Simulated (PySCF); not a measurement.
Al2(mu-OH)2(OH)4 (Al2H6O6), SMILES [OH][Al]([OH])[OH].[OH][Al]([OH])[OH] (of the two monomers; the molecule is their bridged dimer), neutral, multiplicity 1.

Coordinates come from a B3LYP-D3(BJ)/def2-SVP optimisation. The geometry has at least one imaginary mode, so it is a saddle point at that level. The isomer is the one that the SMILES or the coordinates give; other isomers of the formula were not compared. Other conformers were not sampled.

Computed with IEF-PCM-ωB97X/def2-SVP (PySCF).

The values are the electrostatic part of the solvation free energy, E(continuum) − E(gas) at the gas-phase geometry, in a cavity of scaled van der Waals radii (PySCF's table); cavitation and dispersion terms are not included. A continuum can't describe solvent molecules that bind to the metal. In vacuum the orbital gap is 12.65 eV. The dipole moment in vacuum is 2.75 D.

Question: Estimate the values in water (ε = 78.36), diethylether (ε = 4.24), 1-octanol (ε = 9.86). (Estimate from the structure and the level; the computed values follow.)

Answer: 
```tsv
solvent	ε	ΔG(elec) (kcal/mol)	dipole (D)	gap (eV)
water	78.36	-21.4	3.26	13.11
diethylether	4.24	-14.7	3.08	13.00
1-octanol	9.86	-18.5	3.18	13.07
```
